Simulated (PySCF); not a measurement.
Molecule: SMILES C[Si](C)(Cl)Cl, C$_{2}$H$_{6}$Cl$_{2}$Si.

Atom-mapped SMILES (the numbers label the heavy atoms): `[CH3:1][Si:2]([CH3:3])([Cl:4])[Cl:5]`. Hydrogens are named by the atom that carries them.

Spin–spin couplings on one PBE0-D3(BJ)/def2-SVP geometry, PySCF 2.14.0 with density-fitted response routines, gas phase, non-relativistic, equivalent pairs averaged (spin–dipole term only in couplings to heteroatoms); isotopes $^{13}$C, $^{1}$H, $^{29}$Si; functional B3LYP.

Q: How do the couplings (Hz) change with the basis set? Times are CPU seconds on shared hosts with different chips, so compare them loosely. Far from the basis limit: 6-31G*, pcJ-0, def2-TZVP, cc-pVTZ.

A: 
```
basis set  functions  $^{1}J$(C1,H(C1))  $^{1}J$(C1,Si2)  $^{2}J$(H(C1),H(C1))  $^{2}J$(C1,C3)  $^{2}J$(Si2,H(C1))  core-s
   6-31G*         94              140.5            -69.9                 -16.1             6.5                 5.2      11
    pcJ-0         95              115.4            -45.2                 -14.9             4.6                 5.1     9.5
    pcJ-1        207              133.2            -65.9                 -15.0             6.8                 5.5      31
def2-TZVP        209              125.0            -58.2                 -12.8             7.3                 5.6      28
  cc-pVTZ        246              117.5            -51.7                 -12.1             5.9                 5.3      37
```

The Fermi-contact term samples the wavefunction at the nucleus, which is why sets with added tight s functions (names with J) are made for couplings.

Hardware used for the timed runs behind this: one thread of Arm Neoverse V1 or Intel Xeon Platinum 8259CL. The machines were shared with other jobs.
